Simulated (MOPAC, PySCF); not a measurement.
C5H15NOSi3, SMILES `CO[SiH2]C[SiH2]C[SiH2]CC#N`, neutral singlet in the gas phase. 

Cartesian coordinates (Å):
SMILES: N#CC[SiH2]C[SiH2]C[SiH2]OC
```xyz
25

C      4.8561     1.4244    -0.8981
O      3.5210     1.1220    -0.5680
Si     3.0067    -0.3477     0.0334
C      1.1592    -0.2244     0.2966
Si     0.3035    -1.7524     0.9940
C     -1.5591    -1.4698     1.1694
Si    -2.5370    -2.9066     1.8866
C     -4.3945    -2.4322     1.9506
C     -5.2256    -3.4908     2.4995
N     -5.8493    -4.3622     2.9431
H      5.5281     1.3439    -0.0223
H      4.9040     2.4602    -1.2694
H      5.2483     0.7587    -1.6907
H      3.7041    -0.6483     1.3220
H      3.3282    -1.4408    -0.9355
H      0.6936     0.0287    -0.6723
H      0.9675     0.6262     0.9745
H      0.5333    -2.9207     0.0928
H      0.8738    -2.0868     2.3329
H     -1.7154    -0.5809     1.8064
H     -1.9654    -1.2245     0.1718
H     -2.3990    -4.1228     1.0388
H     -2.0895    -3.2158     3.2725
H     -4.7350    -2.1866     0.9305
H     -4.5086    -1.5196     2.5596
```
Charge 0, spin multiplicity 1.

All levels are single points at this geometry (B3LYP-D3(BJ)/def2-SVP); Pople sets use spherical d functions. Orbital energies aren't observables, and empty levels follow the basis.

HF/6-31G* in PySCF gives dipole (D) = 5.65.

Estimate the dipole (D) from each of these levels: B3LYP-D3(BJ)/def2-TZVP in PySCF; CAM-B3LYP-D3(BJ)/def2-TZVP in PySCF; PBE-D3(BJ)/def2-TZVP in PySCF; B3LYP/3-21G in PySCF; B3LYP/6-31G* in PySCF; B3LYP/LANL2DZ in PySCF; BP86/6-31G* in PySCF; M06-2X/6-31G* in PySCF; PBE/6-31G* in PySCF; HF/STO-3G in PySCF; AM1 in MOPAC; PM3 in MOPAC.


| level | dipole (D) |
|---|---|
| B3LYP-D3(BJ)/def2-TZVP in PySCF | 5.65 |
| CAM-B3LYP-D3(BJ)/def2-TZVP in PySCF | 5.68 |
| PBE-D3(BJ)/def2-TZVP in PySCF | 5.60 |
| B3LYP/3-21G in PySCF | 4.98 |
| B3LYP/6-31G* in PySCF | 5.37 |
| B3LYP/LANL2DZ in PySCF | 5.14 |
| BP86/6-31G* in PySCF | 5.39 |
| M06-2X/6-31G* in PySCF | 5.33 |
| PBE/6-31G* in PySCF | 5.34 |
| HF/STO-3G in PySCF | 3.64 |
| AM1 in MOPAC | 3.84 |
| PM3 in MOPAC | 3.86 |
